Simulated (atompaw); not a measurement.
Pseudopotential generation for magnesium: PAW (atompaw), PBE, scalar-relativistic.

atompaw 4.2.0.5 was run on this input:

```
Mg 12
GGA-PBE scalarrelativistic loggrid 1500 logderivrange -2 5 176
3 3 0 0 0 0
3 0 1
3 1 1
0 0 0
c
c
v
c
v
1
3.00 2.20 2.80 2.90
y
4.35
n
y
4.2
n
custom rrkj gramschmidtortho gaussian
bessel
3.00
2.35
3.00
3.00
PWSCFOUT
UPFDX 0.0125d0 UPFXMIN -7.d0 UPFZMESH 12.d0
END
```

Command:

```bash
atompaw < Mg.input > Mg.log
```

Output (summary file):

```
Completed calculations for Mg (AE)

 Exchange-correlation type: GGA, Perdew-Burke-Ernzerhof

 Radial integration grid is logarithmic
 r0 =   6.5145318E-04 h =   7.8174382E-03   n =      1500 rmax =   8.0000000E+01

 Scalar relativistic calculation

 AEatom converged in  32 iterations
   nz     =  12.00
   delta  =       1.304937200339E-17

 All Electron Orbital energies:
  n  l      occupancy      energy
  1  0      2.0000000E+00 -9.2738269E+01
  2  0      2.0000000E+00 -6.0210274E+00
  3  0      1.0000000E+00 -4.1682741E-01
  2  1      6.0000000E+00 -3.5776265E+00
  3  1      1.0000000E+00 -1.5219682E-01

 Total energy
   Total                    :     -400.30306461433639

 ---
 Completed calculations for Mg (SC)

 Exchange-correlation type: GGA, Perdew-Burke-Ernzerhof

 Radial integration grid is logarithmic
 r0 =   6.5145318E-04 h =   7.8174382E-03   n =      1500 rmax =   8.0000000E+01

 Scalar relativistic calculation

 SCatom converged in   1 iterations
   nz     =  12.00
   delta  =       2.300438468858E-17

 Valence Electron Orbital energies:
  n  l      occupancy      energy
   3  0      1.0000000E+00 -4.1682741E-01
   3  1      1.0000000E+00 -1.5219682E-01

 Total energy
   Total                    :     -400.30306461415557
   Valence                  :      -33.26422038763364

 PAW parameters:
       lmax =            1
         rc =    2.9996439433990512
        irc =         1080
   rc_shape =    2.2112016247536781
    rc_vloc =    2.8177538905063462
    rc_core =    2.9072771185624280
   Vloc: truncated form - Vps(r)=A.sin(qr)/r for r<rc
   Projector type: RRKJ pseudization + Gram-Schmidt ortho.
   Gaussian compensation charge shape with gausstol =   1.0000E-04

 Number of basis functions     4
 No.   n  nodes  l      Energy         Cp coeff         Occ
  1    3    2    0   -0.4168274E+00  0.1000000E+01  0.1000000E+01
  2  999    3    0    0.4350000E+01  0.7584538E+00  0.0000000E+00
  3    3    1    1   -0.1521968E+00  0.1000000E+01  0.1000000E+01
  4  999    2    1    0.4200000E+01  0.1998701E+01  0.0000000E+00

 Eigenvalues of overlap operator (in the basis of projectors):
    1        1.39134872E-01
    2        1.17913455E+00
    3        7.72423391E+00
    4        2.45716131E+01

 Orbital leakage outside PAW augmentation regions
   orb  is_core?  %out_of_sphere
   1 0    T           0.00
   2 0    T           0.00
   3 0    F          45.85
   2 1    T           0.02
   3 1    F          73.48

 Summary of PAW energies
   Total valence energy     :    -33.26422126138053
   Smooth energy            :      3.40260464606629
   One center               :    -36.66682590744682
   Smooth kinetic           :      0.62543098813196
   Vloc energy              :      0.44116012457274
   Smooth exch-corr         :     -0.67768169414676
   One-center xc            :    -31.89226152335543

  Detected negative values for pseudo core + nhat
    which may cause trouble
  Please try reducing rc_core and or adjusting compensation charge shape
```

The run took about 2.8 s on one core of a shared server CPU.
